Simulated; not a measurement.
All-electron atom: Nd2+ in [Xe] 4f4. Method: scalar-relativistic Kohn-Sham, PBE, spin-unpolarised, spherical densities, finite nucleus; Fermi nuclear charge, rms radius 4.9123 fm; computed with a radial shooting solver on a logarithmic mesh with Libxc functionals.

Local quantities along the radius. ELF = 1/(1 + alpha^2) is the electron localisation function; alpha = (tau - tau_W)/tau_unif compares the Pauli kinetic energy density with that of the uniform gas; -r V(r) is the screened charge that the Kohn-Sham potential presents (atomic units); r v_xc is r times the local exchange-correlation potential (hartree bohr); 4 pi r^2 rho is in e/bohr. tau is taken from the large components.

| r (bohr) | ELF | alpha | -r V(r) | r v_xc | 4 pi r^2 rho |
|---|---|---|---|---|---|
| 0.001937 | 0.999 | 0.02610 | 59.40 | -0.1519 | 9.302 |
| 0.002563 | 0.999 | 0.02863 | 59.19 | -0.1794 | 14.27 |
| 0.003391 | 0.999 | 0.03282 | 58.91 | -0.2141 | 21.36 |
| 0.004486 | 0.998 | 0.03973 | 58.55 | -0.2561 | 30.97 |
| 0.005889 | 0.997 | 0.05103 | 58.09 | -0.3034 | 42.67 |
| 0.007791 | 0.995 | 0.07178 | 57.47 | -0.3573 | 56.22 |
| 0.01031 | 0.988 | 0.1121 | 56.68 | -0.4128 | 69.02 |
| 0.01364 | 0.962 | 0.1982 | 55.68 | -0.4638 | 77.59 |
| 0.01805 | 0.864 | 0.3964 | 54.42 | -0.5035 | 78.92 |
| 0.02388 | 0.593 | 0.8281 | 52.86 | -0.5287 | 73.86 |
| 0.0316 | 0.345 | 1.378 | 50.94 | -0.5473 | 69.76 |
| 0.04181 | 0.383 | 1.269 | 48.64 | -0.6163 | 76.58 |
| 0.05531 | 0.630 | 0.7667 | 45.94 | -0.7616 | 94.16 |
| 0.07319 | 0.747 | 0.5825 | 42.77 | -0.8748 | 104.6 |
| 0.09684 | 0.590 | 0.8329 | 39.13 | -0.9018 | 92.97 |
| 0.1281 | 0.338 | 1.400 | 35.07 | -0.8891 | 77.62 |
| 0.1682 | 0.505 | 0.9903 | 30.92 | -1.048 | 84.35 |
| 0.2225 | 0.746 | 0.5839 | 26.52 | -1.214 | 89.20 |
| 0.2944 | 0.584 | 0.8445 | 22.13 | -1.136 | 60.01 |
| 0.3896 | 0.206 | 1.961 | 17.82 | -0.9477 | 35.02 |
| 0.5154 | 0.610 | 0.7993 | 13.98 | -1.232 | 39.69 |
| 0.682 | 0.720 | 0.6233 | 10.43 | -1.325 | 35.89 |
| 0.9024 | 0.407 | 1.206 | 7.544 | -1.141 | 19.21 |
| 1.194 | 0.328 | 1.430 | 5.490 | -1.047 | 10.90 |
| 1.58 | 0.646 | 0.7401 | 4.161 | -1.101 | 7.787 |
| 2.09 | 0.635 | 0.7582 | 3.268 | -0.9508 | 3.819 |
| 2.766 | 0.252 | 1.721 | 2.716 | -0.6558 | 1.020 |
| 3.659 | 0.016 | 7.749 | 2.496 | -0.4893 | 0.1436 |
| 4.842 | 0.000 | 61.84 | 2.275 | -0.2740 | 0.01081 |

On this mesh the ELF has minima near r = 0.036, 0.13, 0.39, 1.0 bohr, which separate the shells, and maxima near 0.073 (0.75), 0.22 (0.75), 0.60 (0.74), 1.8 (0.69).

The calculation behind this took 0.17 s of wall time on one thread (processor not recorded).
